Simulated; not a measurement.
## B15P15H36 rod of 6 cages (charge 0, multiplicity 1)

Method: the program with PBE-D3(BJ)/def2-SVP.

```yaml
HOMO: -4.49 eV
dipole_moment: 33.91 D
LUMO: -2.91 eV
HOMO–LUMO gap: 1.58 eV
vertical ionisation energy (Delta-SCF): 6.23 eV
total_energy: -5510.4628 Ha
```

```xyz
66

B     -0.5753     1.6908    -0.6300
P     -1.7111     0.5282     0.4561
P      0.5680     0.5680    -1.7852
P      0.5713     2.8125     0.4792
B     -2.8812    -0.6093    -0.6151
B     -0.5867    -0.5867    -2.8927
B     -0.5965    -0.5965     1.6365
B      1.6908    -0.5753    -0.6300
B      1.7067     1.7067    -2.9118
B      1.6965     1.6965     1.6663
B      1.7064     3.9950    -0.6067
P     -1.7257    -1.7257    -1.7724
P      0.5282    -1.7111     0.4561
P      0.5350     0.5350     2.7144
P      2.8125     0.5713     0.4792
P      2.8074     2.8073    -1.7300
B     -0.6094    -2.8812    -0.6151
B      3.9950     1.7064    -0.6067
P     -3.9981    -1.7660     0.5008
P     -1.7418    -1.7418     2.7170
P      2.8263     2.8263     2.7627
P      2.8359     5.0510     0.5612
B     -2.8811    -2.8811    -2.8833
B     -2.8946    -2.8946     1.6792
B      4.0062     4.0062     1.7387
P     -1.7660    -3.9980     0.5008
P      5.0510     2.8359     0.5612
B     -5.1950    -2.8932    -0.5666
P     -3.9667    -3.9666    -1.6646
B     -2.8932    -5.1949    -0.5667
H     -1.2651     2.4445    -1.3003
H     -2.4431     1.3578     1.3819
H     -0.1613     3.6526     1.3926
H     -3.5661     0.1437    -1.2935
H      0.1801    -1.2844    -3.5479
H     -1.2844     0.1801    -3.5479
H      2.4445    -1.2651    -1.3003
H      2.4819     1.0122    -3.5564
H      1.0123     2.4819    -3.5564
H      1.0032     4.7244    -1.2854
H      1.3577    -2.4431     1.3819
H     -0.2057     1.3464     3.6374
H      1.3464    -0.2057     3.6374
H      3.6526    -0.1614     1.3926
H      3.6922     3.6922    -2.4364
H      0.1436    -3.5661    -1.2935
H      4.7244     1.0031    -1.2855
H     -4.7533    -0.9239     1.3885
H     -2.4344    -0.8899     3.6428
H     -0.8899    -2.4344     3.6428
H      2.0587     3.6125     3.6798
H      3.6126     2.0586     3.6798
H      2.1149     5.9765     1.3809
H      3.6736     5.9566    -0.1614
H     -2.1290    -3.5935    -3.5415
H     -3.5936    -2.1290    -3.5415
H     -3.5660    -3.5660     2.4477
H      4.6943     4.6942     2.4708
H     -0.9240    -4.7533     1.3884
H      5.9765     2.1149     1.3809
H      5.9566     3.6736    -0.1614
H     -5.8633    -2.1349    -1.2619
H     -5.8281    -3.5923     0.2185
H     -4.8067    -4.8067    -2.4629
H     -2.1349    -5.8633    -1.2619
H     -3.5924    -5.8281     0.2185
```
